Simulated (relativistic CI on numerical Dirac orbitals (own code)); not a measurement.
Computed by Dirac-Coulomb-Breit CI, KLI orbitals optimised for each configuration, model QED (radiative potential, 1s self-energy scaled to tabulated hydrogen-like ionisation energies), unscaled Slater integrals (own radial code, finite nucleus).

Configurations in the expansion (outside the closed core [Ar] 3d10): 4s2.4p6.4d, 4s2.4p6.4f, 4s2.4p5.4d2, 4s2.4p5.4d.4f, 4s.4p6.4d2, 4s.4p6.4d.4f, 4s2.4p6.5s, 4s2.4p6.5p, 4s2.4p6.5d, 4s2.4p5.4d.5s, 4s2.4p6.5f, 4p6.4d2.4f, 4s.4p6.4f.5s, 4s2.4p6.5g, 4s2.4p5.4d.5p, 4s2.4p5.4d.5d, 4s.4p6.4d.5s, 4p6.4d3, 4p5.4d4, 4p5.4d3.4f, 4p6.4d.4f2, 4p6.4f3, 4p5.4d2.4f2, 4p5.4d.4f3, 4p6.4f2.5s, 4s.4p6.4f2, 4s.4p5.4f3, 4s.4p6.4f.5p, 4s.4p5.4f2.5p, 4p6.4f2.5p. Double excitations out of closed p, d and f shells are left out; levels of such configurations are missing from the list, as are those of other unlisted configurations, and high levels can miss mixing partners. These lack a partner that the ground configuration has and come out too high: 4s2.4p5.4d.5s, 4s2.4p5.4d.5p, 4s2.4p5.4d.5d, 4s2.4p6.5d, 4s2.4p6.5f.

At this charge energies of transitions that change n are usually good to better than 1 %, and those within a shell (Δn = 0) to a few per cent.

Outline of the computed level scheme of Db LXIX. Lowest level of each configuration: 4s2.4p6.4d 2D_3/2 at 0.000 eV; 4s2.4p5.4d2 4D°_3/2 at 271.782 eV; 4s2.4p6.4f 2F°_5/2 at 469.270 eV; 4s2.4p5.4d.4f 4G_5/2 at 700.010 eV.

Some strong electric-dipole decays among the lowest 45 levels: 4s2.4p6.4f 2F°_5/2 → 4s2.4p6.4d 2D_3/2 (6.3e+12 s⁻¹); 4s2.4p5.4d2 2D°_5/2 → 4s2.4p6.4d 2D_5/2 (5.4e+12 s⁻¹); 4s2.4p5.4d2 2P°_1/2 → 4s2.4p6.4d 2D_3/2 (4.6e+12 s⁻¹); 4s2.4p5.4d2 2P°_3/2 → 4s2.4p6.4d 2D_5/2 (4.0e+12 s⁻¹); 4s2.4p5.4d2 2D°_3/2 → 4s2.4p6.4d 2D_3/2 (3.9e+12 s⁻¹); 4s2.4p5.4d.4f 2H_9/2 → 4s2.4p5.4d2 2G°_7/2 (2.8e+12 s⁻¹); 4s2.4p5.4d2 2F°_7/2 → 4s2.4p6.4d 2D_5/2 (2.7e+12 s⁻¹); 4s2.4p5.4d.4f 4G_7/2 → 4s2.4p5.4d2 4F°_5/2 (2.2e+12 s⁻¹).

LS names give the leading component of a level, which can be under half, so a name can repeat, a term be missing and a line seem to break the LS rules.

Cost: the calculation behind this needed 16 s on one thread of Intel Xeon Platinum 8375C (Ice Lake). The host was shared, so the time is rough.
